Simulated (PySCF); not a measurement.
**How exact exchange moves a shielding**

Molecule: SMILES B(C=C)P[SiH3], C₂H₈BPSi.

Mapped SMILES: `[CH2:1]=[CH:2][BH:3][PH:4][SiH3:5]` (H(Xn): hydrogen on atom n). Ha(C1) is cis to B3; Hb(C1) is trans to B3.

GIAO shieldings (ppm, equivalent atoms averaged) in PySCF 2.14.0 with density-fitted response routines on the PBE0-D3(BJ)/def2-SVP geometry, basis pcSseg-1, gas phase, non-relativistic:

```csv
functional,exact exchange (%),σ(C2),σ(B3),σ(P4),σ(Si5)
BLYP,0,24.4,15.4,467.9,404.1
BP86,0,29.5,19.8,486.3,413.7
PBE,0,29.3,18.6,488.3,416.0
B3LYP,20,28.3,18.4,490.2,415.9
PBE0,25,34.2,22.4,514.8,429.9
mPW1PW91,25,33.7,22.8,511.9,427.0
HF,100,46.1,36.6,563.1,463.3
```

(1) Fit each shielding as a line in the percentage of exact exchange.

(2) What does the line predict for BHandHLYP (50 %), and what does the run give?

Results:

(1) σ(C2) = 27.7 + 0.19 x (rms 2.1 ppm); σ(B3) = 17.4 + 0.19 x (rms 1.7 ppm); σ(P4) = 483.1 + 0.83 x (rms 8.9 ppm); σ(Si5) = 411.5 + 0.52 x (rms 4.6 ppm). The functionals also differ in their semilocal parts, which the line can't hold; Hartree–Fock has no correlation at all.

(2) σ(C2): 37.2 predicted, 34.2 computed; σ(B3): 26.9 predicted, 23.7 computed; σ(P4): 524.6 predicted, 518.7 computed; σ(Si5): 437.5 predicted, 433.1 computed ppm.

Run times: 8 timed runs behind this (inputs of 13 atoms) took 4.9 to 14 s of wall time each (median 9.6 s), on one thread of Arm Neoverse V2. Among them: HF/pcSseg-1 NMR shielding, 4.9 s; BHandHLYP/pcSseg-1 NMR shielding, 9.4 s; BP86/pcSseg-1 NMR shielding, 13 s; PBE/pcSseg-1 NMR shielding, 14 s. This isn't a like-for-like benchmark. The hosts were shared with other jobs.
